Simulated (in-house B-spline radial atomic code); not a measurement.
# Ionising the seaborgium ion Sg³⁺ with different functionals

Computed with a radial B-spline atomic code at the basis-set limit: four-component Dirac-Coulomb Hamiltonian, Fermi nucleus of rms radius 5.96664 fm, spin-restricted, spherical fractional occupations for the functionals, and exact exchange of hybrids averaged over the configuration. The ionisation energy is the difference of two self-consistent energies, [Rn] 5f14 6d3 → [Rn] 5f14 6d2, without Breit or QED terms; ε is the level of the shell that loses the electron (mean over j). The electron is taken from both j subshells in proportion to 2j + 1, so the result is a j average, not the step between ground levels.

| method | rung | ΔSCF (eV) | -ε(6d) (eV) |
| --- | --- | --- | --- |
| PBE0 | global hybrid | 34.44 | 30.48 |
| B97-1 | global hybrid | 34.38 | 30.19 |
| BHandHLYP | global hybrid | 34.37 | 31.87 |
| HSE06 | range-separated hybrid | 34.43 | 30.07 |

Among the functionals, which spreads more, the ΔSCF values or the orbital energies?

The orbital energies: ΔSCF values span about 0.07 eV and the orbital energies 1.80 eV; here energy differences depend much less on the functional than eigenvalues do.

How do they compare with the NIST value?

NIST lists 35.5 eV ± 0.5 (semi-empirical, ground level to ground level). Errors run from -1.13 to -1.06 eV. The correlated functionals all miss on the same side by more than they spread, so the cause is common to them (Breit-QED terms, spin polarisation, the choice among j levels, multiplet and fine-structure energies, or a listed next ion that isn't the cheapest removal here) and closeness doesn't rank the functionals.

Timing: 4 timed runs behind this needed 6.2 to 22 s of wall time each, on one thread (processor not recorded).
